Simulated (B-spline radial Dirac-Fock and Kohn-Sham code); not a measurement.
Magnetic form factor of the 3d shell of Hs⁸⁸⁺

System: the Hs⁸⁸⁺ ion, [Ar] 3d2 (predicted ground configuration).

Method: Dirac-Fock densities. Computed with a radial B-spline solver. ⟨j_K⟩ is the integral of the 3d radial density with the spherical Bessel function j_K(4πsr), s = sin θ/λ.

| s (Å⁻¹) | ⟨j0⟩ | ⟨j2⟩ | ⟨j4⟩ |
| --- | --- | --- | --- |
| 0 | 1.0000 | 0.0000 | 0.0000 |
| 0.05 | 0.9998 | 0.0001 | 0.0000 |
| 0.1 | 0.9991 | 0.0004 | 0.0000 |
| 0.15 | 0.9979 | 0.0008 | 0.0000 |
| 0.2 | 0.9962 | 0.0015 | 0.0000 |
| 0.25 | 0.9941 | 0.0023 | 0.0000 |
| 0.3 | 0.9916 | 0.0034 | 0.0000 |
| 0.35 | 0.9885 | 0.0046 | 0.0000 |
| 0.4 | 0.9851 | 0.0060 | 0.0000 |
| 0.45 | 0.9811 | 0.0075 | 0.0000 |
| 0.5 | 0.9768 | 0.0092 | 0.0000 |
| 0.6 | 0.9667 | 0.0132 | 0.0001 |
| 0.7 | 0.9550 | 0.0178 | 0.0001 |
| 0.8 | 0.9416 | 0.0231 | 0.0002 |
| 0.9 | 0.9267 | 0.0289 | 0.0004 |
| 1 | 0.9102 | 0.0352 | 0.0005 |
| 1.1 | 0.8924 | 0.0420 | 0.0008 |
| 1.2 | 0.8733 | 0.0492 | 0.0011 |
| 1.4 | 0.8316 | 0.0647 | 0.0019 |
| 1.6 | 0.7859 | 0.0813 | 0.0031 |

Radial moments of the shell: ⟨r²⟩ = 0.01276, ⟨r⁴⟩ = 0.0002716, ⟨r⁶⟩ = 8.678e-06 in powers of bohr.
